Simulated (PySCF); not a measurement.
Cartesian coordinates (Å):
```xyz
19

Zn    -0.2678     0.0733     0.2165
N     -1.2649     0.4553    -1.2507
C     -0.8249     1.3830    -2.2742
C     -2.6663     0.1030    -1.3624
H     -0.9769     0.9662    -3.2968
H     -1.3710     2.3563    -2.2451
H      0.2521     1.6063    -2.1693
H     -3.3469     0.9830    -1.2663
H     -2.8934    -0.3652    -2.3481
H     -2.9548    -0.6233    -0.5813
N      0.8246    -0.3340     1.6072
C      1.5667    -1.5773     1.6806
C      0.8092     0.3976     2.8583
H      2.6284    -1.4031     1.9720
H      1.1470    -2.2929     2.4279
H      1.5764    -2.0906     0.7023
H      0.3334    -0.1726     3.6921
H      1.8406     0.6502     3.1973
H      0.2575     1.3491     2.7530
```
Charge 0, multiplicity 1.

### Question
Give the dipole moment, LUMO, charge on the central atom (Mulliken), HOMO and HOMO–LUMO gap at the level TPSSh-D3(BJ)/def2-TZVP // TPSS-D3(BJ)/def2-SVP (PySCF 2.14.0).

### Answer

| Quantity | Value |
|---|---|
| dipole moment | 0.23 D |
| LUMO | -0.56 eV |
| charge on the central atom (Mulliken) | 0.16 e |
| HOMO | -5.03 eV |
| HOMO–LUMO gap | 4.47 eV |
